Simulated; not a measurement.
An input meant for ZrO₄H₄ (charge 0, singlet; atoms displaced at random, 0.03 Å in each coordinate).

```yaml
crystal:
  periodic: [false, false, false]
  atoms:
    - {symbol: Zr, position_ang: [-0.355941, -0.232339, -0.073397]}
    - {symbol: O, position_ang: [2.666163, 2.753936, -1.102359]}
    - {symbol: O, position_ang: [2.868249, 1.533079, 1.338089]}
    - {symbol: O, position_ang: [-0.525733, -3.382046, 1.913923]}
    - {symbol: O, position_ang: [-3.481064, 1.627549, -0.161773]}
    - {symbol: H, position_ang: [-0.608744, -4.916218, 2.968329]}
    - {symbol: H, position_ang: [-4.880369, 2.363399, 0.540151]}
    - {symbol: H, position_ang: [4.008185, 1.946094, -1.952266]}
    - {symbol: H, position_ang: [0.266735, -1.610391, -3.402752]}
basis:
  gaussian: {orbitals: def2-mTZVPP}
hamiltonian: {xc: {name: rPW86-PBE}, pseudopotentials: {relativity: none}}
scf: {lower_state_search: off}
output: {forces: true}
```

```sh
$ dft run in.yaml --threads 4 --pin off --events-out ev --progress --plain --max-ram 3916MiB
```

It prints (some lines left out):

```
Functional definition: rPW86-PBE
1157 factors; their error is unknown
mean field evaluation 1: about -9404.3230 eV, gradient 1.9e2 eV
mean field evaluation 2: about -7546.7922 eV, gradient 5.6e2 eV
mean field evaluation 4: about -9278.7338 eV, gradient 1.4e2 eV
mean field evaluation 8: about -9514.0562 eV, gradient 6.2e1 eV
mean field evaluation 16: about -9524.9950 eV, gradient 3.0e-1 eV
mean field evaluation 32: about -9525.0294 eV, gradient 8.5e-2 eV
mean field -9525.02944774 eV, -350.0383759075 hartree, gradient 2.9e-6 eV, S^2 0.000000; 0 other end points of the search recorded, 0 dependent functions left out
reference -9525.02964067 eV, -350.0383829978 hartree; 24, 24 occupied and 125, 125 virtual orbitals, 1157 factors
Total energy: -9525.02964067 eV, -350.0383829978 hartree
Atom 0 at    -0.355941    -0.232339    -0.073397 Å, force     0.196083     0.019218    -0.051473 eV/Å
Atom 1 at     2.666163     2.753936    -1.102359 Å, force     2.896566    -2.563354    -0.836669 eV/Å
Atom 2 at     2.868249     1.533079     1.338089 Å, force    -0.922340     0.040711    -1.508063 eV/Å
Atom 3 at    -0.525733    -3.382046     1.913923 Å, force    -0.133867    -2.237592     1.491789 eV/Å
Atom 4 at    -3.481064     1.627549    -0.161773 Å, force    -2.473098     1.226970     1.350668 eV/Å
Atom 5 at    -0.608744    -4.916218     2.968329 Å, force     0.171109     3.117093    -2.083388 eV/Å
Atom 6 at    -4.880369     2.363399     0.540151 Å, force     3.571572    -1.886231    -1.481609 eV/Å
Atom 7 at     4.008185     1.946094    -1.952266 Å, force    -3.086021     1.816319     2.032818 eV/Å
Atom 8 at     0.266735    -1.610391    -3.402752 Å, force    -0.220004     0.466865     1.085926 eV/Å
Dipole moment:    -0.517388    -0.600472    -0.143628 e Å
Checks for a lower state left out: stability, starts, cluster_reference, orbital_swaps, neighbouring_geometries, increment
```

Question: Something in this input is off. What?

Answer: The coordinates are in bohr but typed as ångström. The calculation finished and met its thresholds. The result belongs to that input, not to the species as meant.

Run time: the run behind this (9 atoms in its input) took 6 s on 4 threads of Arm Neoverse V1. The host was shared, and the program was a development build.
